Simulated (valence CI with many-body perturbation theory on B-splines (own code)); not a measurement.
**Cm31+ in brief**

Level of theory: valence CI with perturbative core correlation (CI+MBPT): five valence electrons over a frozen Dirac-Fock core [Kr] 4d10 4f14, radial functions for each j: 9 s, 9 p, 8 d, 6 f, 3 g, 1 h, with the one-electron correlation potential Σ1 (screened to all orders), the two-electron term Σ2, the three-electron term Σ3, Breit, model QED; selected single and double excitations, second order for the rest, scaled by the run's own slope (own B-spline code, finite nucleus).

No measured spectrum was set against this ion. As an estimate, large intervals hold to a few tenths of a per cent, small ones and those within an open d or f shell to about a per cent. The list stops below the first excitations out of the core.

Levels are named by their leading jj configuration (3d3/2^4 stands for four electrons in 3d with j = 3/2), which in mixed levels can hold well under half, so a name can repeat and another be missing.

Rates and lifetimes use the calculated energies. Strong lines usually hold to 10 to 20 %, long lifetimes can be off by a factor of two.

Task: What is the ground level?

Result: (5s^2 5p1/2^2 5p3/2) J=3/2, composition 48 % 5s²5p³ ²P° + 27 % 5s²5p³ ²D° + 25 % 5s²5p³ ⁴S°, g = 1.353.

Task: How well does LS coupling describe the low levels?

Result: Among the lowest 10 levels the leading LS term, summed over configurations, holds 61 % on average. For single configurations the figures are 60 % in LS and 97 % in jj coupling. Terms mix most in the J = 5/2 level at 1106600 cm⁻¹, where the leading one holds 33 %.

Task: Name the longest-lived excited levels whose lifetime is computed, and their main decay.

Result: (5s^2 5p1/2 5p3/2^2) J=5/2 at 738660 cm⁻¹ lives 473 ns, mostly by M1 to (5s^2 5p1/2^2 5p3/2) J=3/2; (5s^2 5p1/2 5p3/2^2) J=1/2 at 775540 cm⁻¹ lives 214 ns, mostly by M1 to (5s^2 5p1/2^2 5p3/2) J=3/2; (5s^2 5p1/2 5p3/2^2) J=3/2 at 710100 cm⁻¹ lives 151 ns, mostly by M1 to (5s^2 5p1/2^2 5p3/2) J=3/2.

Task: What are the static dipole polarisabilities of the lowest levels?

Result: (5s^2 5p1/2^2 5p3/2) J=3/2 0.113 (tensor 0.0039) bohr³, of which the core gives 0.0219.

Task: Among levels below 1595200 cm⁻¹, which E1 lines absorb most strongly from the ground level?

Result: to (5s 5p1/2^2 5p3/2^2) J=3/2 at 7.116 nm, f = 0.493; to (5s^2 5p1/2^2 5d5/2) J=5/2 at 9.037 nm, f = 0.468; to (5s 5p1/2^2 5p3/2^2) J=5/2 at 7.571 nm, f = 0.237.

Run time: the calculation behind this took 2 min of wall time on one thread of Arm Neoverse V1. The host was shared, so the time is rough.
